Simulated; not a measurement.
A set of 12 reactions (substitution), with CCSD(T)/CBS values in kJ/mol:

```
                                                                                                                          reaction     ΔE
`FC(F)(F)C1=CC(C(F)(F)F)=[O+][Al-]([Cl])([Cl])[O]1` + `CB(O)F` → `C[B-]1(F)OC(C(F)(F)F)=CC(C(F)(F)F)=[O+]1` + `[OH][Al]([Cl])[Cl]`  127.1
                                                                    `CCCC(C)(C)CC` + `[OH][Ge][SH]` → `C[S][Ge][OH]` + `CCCC(C)CC`   19.5
                                                                                          `COC(=N)O` + CH₃NH₂ → `CNC(=N)O` + CH₃OH  -11.6
                                                                    `C[S][Zn][SH]` + `N[SiH](N)F` → `CN[SiH](N)F` + `[SH][Zn][SH]`   15.2
                                                                                                   `C#CCCC` + H₂S → `C#CCCS` + CH₄    1.3
                                                                                  `BNC(=O)S` + `O=C[SeH]` → `O=C[Se]C(=O)S` + `BN`   18.5
                                                                                     `C=CN1C=C1` + `C#CCO` → `C#CCOC=C` + `C1=CN1`   10.5
                       `FC(F)(F)C[O][Hf]([F])([F])[F]` + `[OH][Al]([F])[F]` → `[F][Al]([F])[O]CC(F)(F)F` + `[OH][Hf]([F])([F])[F]`   -8.0
                                                                                                 `B[Se]CC` + H–F → `B[Se]CF` + CH₄   55.9
                                                                               `CCS[SiH2]Cl` + `CB(O)F` → `CCOB(C)F` + `S[SiH2]Cl`   36.2
                                                                                   `CCC(C)C` + `C=C(O)C=N` → `C=C(C=N)OC` + `CCCC`   83.1
                                                                                `FC[CH](F)[GeH3]` + HCl → `FC[CH](Cl)[GeH3]` + H–F  -36.8
```

Calculated with an electronic-structure code (gas phase, PBE0-D4/def2-TZVP geometries, no zero-point term in ΔE). CBS: MP2 limit from def2 TZ/QZ plus the TZ coupled-cluster correction, frozen cores. This one scheme is used for every species. Functionals use def2-TZVPP. Elements past krypton have def2 core potentials. For Ge, Hf, Se outer-core shells are correlated without core-valence functions, which leaves a few kJ/mol of doubt a bond. Scalar relativity is left out up to krypton. Each species was taken in one conformer, which may not be the lowest. Close contacts that the SMILES don't draw, and that count in the energies: F···Al 2.03 Å in `[F][Al]([F])[O]CC(F)(F)F`.

(1) Give the mean, mean absolute and largest difference (level minus CCSD(T)/CBS, kJ/mol) for: PBE-D4, r2SCAN-D4, ωB97X-V, ωB97M-V, B2PLYP, PBE0, HF/def2-TZVPP, SCS-MP2/def2-TZVPP, CCSD(T)/def2-TZVPP, HF/def2-QZVPP, MP2/def2-QZVPP, SCS-MP2/def2-QZVPP, HF/CBS(def2), MP2/CBS(def2). (Estimate.)

The largest T1 diagnostic in the set is 0.017, for `O=C[Se]C(=O)S` (customary mark 0.02).

CCSD(T)/CBS is a level of theory with its own doubt, and the functionals carry their triple-zeta basis error, so these figures describe this set and don't rank the functionals.

## Answers

(1) The program gave:
```
             level  mean  mean absolute  largest
            PBE-D4  -2.0            5.4    -16.4
         r2SCAN-D4  -1.1            5.0    -18.8
           ωB97X-V  -0.6            5.8    -17.2
           ωB97M-V  -0.5            4.3    -14.6
            B2PLYP  -1.2            5.3    -16.1
              PBE0  -0.6            4.8    -14.2
     HF/def2-TZVPP   2.0           17.0     38.5
SCS-MP2/def2-TZVPP   0.1            2.4      7.7
CCSD(T)/def2-TZVPP   0.1            3.7      6.5
     HF/def2-QZVPP   2.1           17.0     37.8
    MP2/def2-QZVPP   1.0            5.0    -10.3
SCS-MP2/def2-QZVPP   0.1            1.3      5.0
      HF/CBS(def2)   2.1           17.0     37.7
     MP2/CBS(def2)   0.9            5.8    -13.1
```

Wall-clock times of runs on species here (2 to 26 atoms): PBE-D4/def2-TZVPP single point (45 runs), 0.2 to 20 s each on 2 to 11 threads, plus one NVIDIA H100 GPU for 8 of the runs; r2SCAN-D4/def2-TZVPP single point (45 runs), 0.45 to 22 s each on 2 to 11 threads, plus one NVIDIA H100 GPU for 8 of the runs; B97M-V/def2-TZVPP single point (38 runs), 0.45 to 17 s each on 2 to 11 threads, plus one NVIDIA H100 GPU for 7 of the runs; wB97M-V/def2-TZVPP single point (45 runs), 0.55 to 21 s each on 2 to 11 threads, plus one NVIDIA H100 GPU for 8 of the runs; PBE0-D4/def2-TZVP relaxation (45 runs), 0.6 s to 1.9 min each on 2 to 11 threads, plus one NVIDIA H100 GPU for 10 of the runs; PBE0-D4/def2-TZVP vibrational analysis (32 runs), 1.2 s to 3.8 min each on 2 to 4 threads, plus one NVIDIA H100 GPU for one of the runs. They ran on various AMD EPYC, Arm Neoverse and Intel Xeon processors (where recorded). Some hosts and some GPUs were shared with other jobs. The program was a development build.
